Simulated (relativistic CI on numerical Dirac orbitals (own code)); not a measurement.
# Inner-shell lines of Pt XLIII

Calculated at this level of theory: Dirac-Coulomb-Breit CI, orbitals from a KLI potential per configuration, QED by a radiative potential, valence Slater integrals scaled by 0.9 (own radial code, finite nucleus).

Configurations in the expansion (outside the closed core 1s2 2s2 3s2 3p6 3d10 4s2 4p6): 2p6, 2p5 4d, 2p5 5s, 2p5 5d. Levels of other configurations are missing.

The table holds the strongest lines. The upper levels have an inner-shell vacancy. Auger decay, open to those above the ionisation limit, is not computed, and radiative decays to configurations outside the model are missing too. Absolute energies can be off by a few tenths of a per cent, and at this charge the scaling can make term splittings too narrow, so close lines can change order. LS names give the leading component, which can be well under half, for lower levels too. Brackets number the levels in order of energy.

| E (eV) | Upper | Lower | A (s⁻¹) | gA (s⁻¹) |
| --- | --- | --- | --- | --- |
| 11565.3 | 2p5 4d 3P°_1 [4] | 2p6 1S_0 [1] | 2.84e+13 | 8.52e+13 |
| 11600.5 | 2p5 4d 1P°_1 [9] | 2p6 1S_0 [1] | 6.95e+14 | 2.09e+15 |
| 12198.5 | 2p5 5s 1P°_1 [11] | 2p6 1S_0 [1] | 1.76e+13 | 5.29e+13 |
| 12388.0 | 2p5 5d 3P°_1 [14] | 2p6 1S_0 [1] | 1.27e+13 | 3.80e+13 |
| 12403.4 | 2p5 5d 1P°_1 [19] | 2p6 1S_0 [1] | 3.04e+14 | 9.11e+14 |
| 13282.0 | 2p5 4d 3D°_1 [21] | 2p6 1S_0 [1] | 4.49e+14 | 1.35e+15 |
| 13910.1 | 2p5 5s 3P°_1 [25] | 2p6 1S_0 [1] | 5.72e+12 | 1.72e+13 |
| 14102.2 | 2p5 5d 3D°_1 [27] | 2p6 1S_0 [1] | 1.95e+14 | 5.86e+14 |

Time and hardware: the calculation behind this needed 0.39 s of wall time on one thread (processor not recorded).
